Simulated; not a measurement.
Reactions of CH5AlF2Ge (`[CH3][Ge]([F])([F])[AlH2]`).

Calculated with an electronic-structure code (gas phase, PBE0-D4/def2-TZVP geometries, no zero-point term in ΔE). CBS: MP2 limit from def2 TZ/QZ plus the TZ coupled-cluster correction, frozen cores. This one scheme is used for every species. Functionals use def2-TZVPP. B3LYP here is the variant with VWN-RPA as its local correlation; programs differ in this. For Ge outer-core shells are correlated without core-valence functions, which leaves a few kJ/mol of doubt a bond. Scalar relativity is left out up to krypton. One conformer a species, not always the lowest.

```tsv
reaction	CCSD(T)/CBS(def2) (kJ/mol)
`[CH3][Ge]([F])([F])[AlH2]` + `N=CO` → `N=C[O][AlH2]` + `[CH3][GeH]([F])[F]`	-100
`[CH3][Ge]([F])([F])[AlH2]` + `OC=S` → `[AlH2][O]C=S` + `[CH3][GeH]([F])[F]`	-117
`[CH3][Ge]([F])([F])[AlH2]` + `FC[SiH2]F` → `[CH3][GeH]([F])[F]` + `FC[SiH](F)[AlH2]`	35
`[CH3][Ge]([F])([F])[AlH2]` + `CNBO` → `OB[NH][AlH2]` + `[CH3][Ge]([CH3])([F])[F]`	?
`[CH3][Ge]([F])([F])[AlH2]` + NH₃ → `[NH2][AlH2]` + `[CH3][GeH]([F])[F]`	-77
`[CH3][Ge]([F])([F])[AlH2]` + `CC(O)O` → `CC(O)[O][AlH2]` + `[CH3][GeH]([F])[F]`	?
```

Fill in the missing values. (Estimate.)

The program gave: `[CH3][Ge]([F])([F])[AlH2]` + `CNBO` → `OB[NH][AlH2]` + `[CH3][Ge]([CH3])([F])[F]`: -150.9 kJ/mol; `[CH3][Ge]([F])([F])[AlH2]` + `CC(O)O` → `CC(O)[O][AlH2]` + `[CH3][GeH]([F])[F]`: -112.9 kJ/mol.

Largest T1 diagnostic: 0.018, for `[AlH2][O]C=S`.

Wall times of runs on species here (4 to 12 atoms): PBE0-D4/def2-TZVPP single point (15 runs), 0.46 to 4 s each; PBE0-D4/def2-TZVP vibrational analysis (15 runs), 7.5 s to 3.6 min each. They ran on 2 to 4 threads of various AMD EPYC, Arm Neoverse and Intel Xeon processors (where recorded). Some hosts were shared, so the times are rough. The program was a development build.
